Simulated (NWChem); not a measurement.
|  | SMILES | formula | geometry optimised at |
|---|---|---|---|
| A | CN([SiH3])[SiH3] | CH9NSi2 | B3LYP/6-31G* (spherical d) |
| B | N#C/C=C/C#C | C5H3N | PBE-D3(BJ)/def2-SVP |
| C | [Si@H](C)(O)N | CH7NOSi | PBE0/def2-SVP |
| D | C[SiH](C)S | C2H8SSi | PBE0/def2-SVP |

### Question
Rank by solvation free energy in water, lowest first, as NWChem gives it at M06-2X/def2-SVP with SMD on gas-phase geometries. Flexible species stand in one conformer each, which need not be the lowest.

### Answer
C (-4.8 kcal/mol), B (-2.3 kcal/mol), D (0.3 kcal/mol), A (3.2 kcal/mol)
